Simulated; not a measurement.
```xyz
13

C     1.072   -2.272   -0.533
C     0.503   -1.197   -0.014
O     0.223   -0.104   -0.771
B    -0.365    1.029   -0.278
C    -0.792    1.220    1.218
S    -0.653    2.373   -1.454
H     1.336   -2.321   -1.581
H     1.280   -3.124    0.099
H     0.231   -1.128    1.035
H     0.068    1.119    1.889
H    -1.242    2.197    1.400
H    -1.518    0.458    1.520
H    -0.143    1.749   -2.530
```

The species carries charge 0 and has multiplicity 1.

(1) List the ωB97M-V/def2-TZVPP orbital energies in eV. (Best estimate.)

Answers

(1) The calculation gave: Occupied: -2426.60, -527.11, -283.24, -281.26, -281.00, -220.63, -189.05, -163.74, -163.63, -163.58, -32.62, -24.38, -23.36, -22.44, -19.63, -18.11, -15.66, -15.37, -14.97, -14.25, -13.67, -13.27, -12.95, -12.25, -11.12, -10.29, -9.27. Lowest empty: 1.76, 2.13, 2.90, 2.91, 3.50, 3.76, 4.20, 4.41.

Wall time of a run on this molecule (13 atoms): wB97M-V/def2-TZVPP single point, 11 s. It ran on 4 threads of Intel Xeon Platinum 8375C. The host was shared, and the program was a development build.
